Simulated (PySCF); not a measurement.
Isomers of C3H6N2Si. Method used: TDDFT CAM-B3LYP/def2-SVPD, vertical, gas phase, core orbitals frozen in the response (PySCF). Geometries: GFN2-xTB; one conformer of each isolated species. Triplets are in the Tamm–Dancoff approximation.

A. `C#C[Si@H](N)N=C`
B. `C/C=N/[SiH2]C#N`
C. `C[SiH2]/N=C/C#N`
D. `[SiH3]n1ccnc1`

Lowest singlet levels (six at most, fewer where fewer were computed) with oscillator strengths:

1. 3.64 eV (f 0.000); 6.14 eV (f 0.001); 6.33 eV (f 0.418); 6.89 eV (f 0.085); 6.99 eV (f 0.031); 7.35 eV (f 0.017); T1 3.03 eV
2. 6.16 eV (f 0.002); 6.50 eV (f 0.132); 6.57 eV (f 0.002); 6.92 eV (f 0.001); 6.94 eV (f 0.012); 7.10 eV (f 0.006); T1 4.46 eV
3. 4.29 eV (f 0.000); 6.07 eV (f 0.045); 6.92 eV (f 0.007); 7.13 eV (f 0.002); 7.29 eV (f 0.005); 7.50 eV (f 0.004); T1 3.76 eV
4. 4.02 eV (f 0.000); 6.06 eV (f 0.001); 6.17 eV (f 0.033); 6.22 eV (f 0.022); 6.38 eV (f 0.010); 6.58 eV (f 0.032); T1 3.42 eV

Question: Match each spectrum to its molecule.

Answer: 1 = C, 2 = D, 3 = B, 4 = A.
- A: S1 at 4.02 eV, HOMO→LUMO (88%); Löwdin shares by element: HOMO nitrogen 59%, carbon 15% or more, hydrogen 6% or more (atoms not listed hold the other 20%); LUMO carbon 37% or more, nitrogen 29% or more, silicon 9%, hydrogen 7% or more (atoms not listed hold the other 18%); HOMO -8.39 and LUMO 0.24 eV.
- B: S1 at 4.29 eV, HOMO→LUMO (94%); Löwdin shares by element: HOMO nitrogen 57% or more, carbon 21% or more, silicon 10%; LUMO carbon 42% or more, nitrogen 27% or more, silicon 8% (atoms not listed hold the other 22%); HOMO -8.87 and LUMO 0.01 eV.
- C: S1 at 3.64 eV, HOMO→LUMO (96%); Löwdin shares by element: HOMO nitrogen 58% or more, carbon 13% or more, silicon 10%, hydrogen 7% or more; LUMO nitrogen 46%, carbon 42% or more; HOMO -9.39 and LUMO -1.28 eV.
- D: S1 at 6.16 eV, HOMO→LUMO (95%); Löwdin shares by element: HOMO carbon 74%, nitrogen 10% or more (atoms not listed hold the other 16%); LUMO silicon 43%, hydrogen 33% or more (atoms not listed hold the other 24%); HOMO -8.09 and LUMO 0.80 eV; point group Cs.

Timing: 4 timed runs behind this (TDDFT CAM-B3LYP/def2-SVPD; inputs of 12 atoms) needed 34 to 47 s of wall time each, on one thread of Arm Neoverse N1 or Arm Neoverse V1 (where recorded). Some hosts were shared with other jobs.
